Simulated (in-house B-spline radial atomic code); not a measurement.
Configurations of the fermium ion Fm⁺, with energies counted from [Rn] (5f5/2)6 (5f7/2)6 7s1. All numbers are computed (Dirac-Hartree-Fock, average of each configuration as written; Fermi nucleus of rms radius 5.88517 fm) with a radial B-spline atomic code at the basis-set limit, not measured. Energies include first-order Breit, QED and recoil terms.

Occupations are held fixed; configurations that lie above the ionisation limit could autoionise.

```csv
configuration,E - E(ref) (eV),highest orbital,its <r> (bohr)
[Rn] (5f5/2)4 (5f7/2)8 7s1,3.473,7s1/2,3.7
[Rn] (5f5/2)4 (5f7/2)8 10s1,13.023,10s1/2,20.68
[Xe] 4f14 5d10 (5f5/2)6 (5f7/2)6 6s2 (6p1/2)2 (6p3/2)3 7s1 (10p1/2)1,31.097,10p1/2,22.74
[Xe] 4f14 5d10 (5f5/2)4 (5f7/2)8 6s2 (6p1/2)2 (6p3/2)3 7s1 (8g9/2)1,35.79,8g9/2,42.93
[Xe] 4f14 (5d3/2)4 (5d5/2)5 (5f5/2)5 (5f7/2)7 6s2 6p6 7s1 (10p3/2)1,151.69,10p3/2,23.9
[Xe] 4f14 (5d3/2)3 (5d5/2)6 (5f5/2)5 (5f7/2)7 6s2 6p6 (6d5/2)1 7s1,156.86,6d5/2,2.802
```

Task: Order these further configurations by energy, lowest first.
A. [Xe] 4f14 5d10 (5f5/2)4 (5f7/2)8 6s2 (6p1/2)1 (6p3/2)4 7s1 (11p3/2)1
B. [Rn] (5f5/2)3 (5f7/2)8 7s1 (10d3/2)1
C. [Xe] 4f14 5d10 (5f5/2)5 (5f7/2)7 (5g9/2)1 6s2 (6p1/2)1 (6p3/2)4 7s1
D. [Xe] 4f14 (5d3/2)3 (5d5/2)6 (5f5/2)5 (5f7/2)7 6s2 6p6 7s1 (8p1/2)1
E. [Xe] 4f14 5d10 (5f5/2)4 (5f7/2)8 6s2 (6p1/2)1 (6p3/2)4 7s1 (11d3/2)1

Result: B (18.029 eV), C (48.194 eV), A (50.244 eV), E (50.505 eV), D (162.88 eV).

Task: How far above the reference does [Rn] (5f5/2)5 (5f7/2)7 7s1 lie?

Result: 2.053 eV; its least bound orbital is 7s1/2 with <r> = 3.7 bohr.

Run times: 13 timed runs behind this needed 1.9 to 7.2 s of wall time each (median 4 s), on one thread (processor not recorded).
